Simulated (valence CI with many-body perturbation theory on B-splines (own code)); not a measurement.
# Cf²⁷⁺: key properties

Computed by configuration interaction combined with many-body perturbation theory (CI+MBPT): three valence electrons over a frozen Dirac-Fock core [Xe] 4f14, a basis of 7 s, 7 p, 8 d, 6 f, 4 g, 1 h functions for each j, with the one-electron correlation potential Σ1, the two-electron term Σ2, the three-electron term Σ3, Breit, model QED; selected CI, second order for the rest (own B-spline code, finite nucleus).

No measured spectrum was set against this ion. As an estimate, large intervals hold to a few tenths of a per cent, small ones and those within an open d or f shell to about a per cent. Only levels of the ground parity were solved; by the run's estimate the other parity begins above the list, which can be wrong where configurations are misplaced.

Levels are named by their leading jj configuration (3d3/2^4 stands for four electrons in 3d with j = 3/2), which in mixed levels can hold well under half, so a name can repeat and another be missing.

Rates and lifetimes use the calculated energies. Strong lines usually hold to 10 to 20 %, long lifetimes can be off by a factor of two.

(1) What is the ground level?

(2) How well does LS coupling describe the low levels?

(3) What is the ionisation energy?

Answers

(1) (5d3/2^3) J=3/2, composition 45 % 5d3 4F + 39 % 5d3 2D + 11 % 5d3 2P, g = 0.722.

(2) Among the lowest 19 levels the leading LS term, summed over configurations, holds 57 % on average. For single configurations the figures are 57 % in LS and 98 % in jj coupling. Terms mix most in the J = 3/2 level at 15.959 eV, where the leading one holds 39 %.

(3) 779.43 eV; NIST lists 778 ± 4 eV (theoretical).

Time and hardware: the calculation behind this needed 85 s of wall time on one thread of Arm Neoverse N1. The host was shared, so the time is rough.
